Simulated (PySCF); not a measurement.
Species: C6H9FO.
SMILES with atom numbers: `[OH:1][C@@:2]12[CH2:3][CH2:4][C@@H:5]([F:6])[C@@H:7]1[CH2:8]2` (hydrogens: H9 on O1; H10, H11 on C3; H12, H13 on C4; H14 on C5; H15 on C7; H16, H17 on C8)

The geometry is computed with GFN2-xTB (gas phase).

(1) What internal coordinates does the optimisation give?

Results:

(1) 
```csv
bond,length (pm)
O1–C2,138.6
C2–C3,151.7
C3–C4,153.5
C4–C5,153.5
C5–F6,138.5
C5–C7,150.9
C7–C8,151.2
C2–C7,150.6
C2–C8,150.0
O1–H9,96.3
C3–H10,109.0
C3–H11,108.9
C4–H12,108.9
C4–H13,108.9
C5–H14,109.7
C7–H15,108.0
C8–H16,108.1
C8–H17,107.8
```

A selection of angles:
```csv
angle,degrees
O1–C2–C3,113.8
O1–C2–C7,125.0
O1–C2–C8,122.2
C3–C2–C7,108.2
C3–C2–C8,116.8
C7–C2–C8,60.4
C2–C3–C4,105.2
C3–C4–C5,106.4
C4–C5–F6,110.2
C4–C5–C7,105.5
F6–C5–C7,109.2
C5–C7–C8,116.2
C2–C7–C5,108.5
C2–C7–C8,59.6
C2–C8–C7,60.0
H9–O1–C2,109.5
```

Torsions: O1–C2–C3–C4 159° (antiperiplanar); C2–C3–C4–C5 -24° (synperiplanar); C3–C4–C5–F6 -94° (anticlinal); C4–C5–C7–C8 50° (synclinal); C5–C7–C8–C2 -97° (anticlinal); O1–C2–C7–C5 -139° (anticlinal); O1–C2–C8–C7 -115° (anticlinal); H9–O1–C2–C3 -176° (antiperiplanar).

The 3-membered ring C2–C7–C8 has internal angles of 59.6° to 60.4°. Of the pairs four or more bonds apart, C4···H17 is among the closest relative to their van der Waals radii: 2.73 Å, 94 % of the sum of Bondi's values. The C–C distances run from 1.500 Å (C2–C8, drawn single) to 1.535 Å (C4–C5, drawn single), a spread of 0.035 Å. The 5-membered ring C2–C3–C4–C5–C7 has internal angles of 105.2° to 108.5°; it is puckered, 0.11 Å rms from its mean plane, widest ring torsion 24°.

Point group: C1 (no symmetry element, even within 0.4 Å). No frequency check. One conformer, not necessarily the lowest (H–O1–C2–C3 -176°, O1–C2–C3–C4 159°, C2–C3–C4–C5 -24°, C3–C4–C5–F6 -94°, C4–C5–C7–C8 50°).

Cost: the B3LYP/pcJ-1 indirect spin-spin coupling run behind this (17 atoms in its input) needed 2.4 min of wall time on one thread (processor not recorded).
